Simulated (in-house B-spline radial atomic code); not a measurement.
Inner-shell binding energies (edges) and X-ray emission energies of free atoms and ions, as differences of relaxed hole-state energies with first-order Breit, QED and recoil terms, without correlation or multiplet splittings, in NIST's listed ground configurations. For neutral atoms such line energies lie within some 1 to 5 eV of tabulated X-ray lines (up to 20 eV for the heaviest). K = 1s, L1 = 2s, L3 = 2p3/2. A dash marks a subshell that is part filled or wasn't run, or a line left out. Computed with an all-electron radial atomic-structure program (B-spline basis): Dirac-Hartree-Fock, average of the configuration, finite nuclei.

| ion | configuration | K edge (eV) | L1 edge (eV) | L3 edge (eV) | K-L3 (eV) |
| --- | --- | --- | --- | --- | --- |
| Ir | [Xe] 4f14 5d7 6s2 | 76118 | 13436.9 | 11226.5 | 64891.5 |
| Pt+ | [Xe] 4f14 5d9 | 78407 | 13904.1 | 11580.6 | 66826.4 |
| Au2+ | [Xe] 4f14 5d9 | 80750.4 | 14392.1 | 11950 | 68800.3 |
| Hg3+ | [Xe] 4f14 5d9 | 83141.5 | 14893.7 | 12327.5 | 70814 |
| Tl4+ | [Xe] 4f14 5d9 | 85581.5 | 15409 | 12712.7 | 72868.7 |
| Pb5+ | [Xe] 4f14 5d9 | 88070.5 | 15938 | 13105.6 | 74964.9 |
| Bi6+ | [Xe] 4f14 5d9 | 90609.7 | 16481.1 | 13506.1 | 77103.6 |
| Po7+ | [Xe] 4f14 5d9 | 93199.4 | 17038.2 | 13914 | 79285.4 |

Cost: 32 timed runs behind this took 0.98 to 2.9 s of wall time each (median 1.5 s), on one thread (processor not recorded).
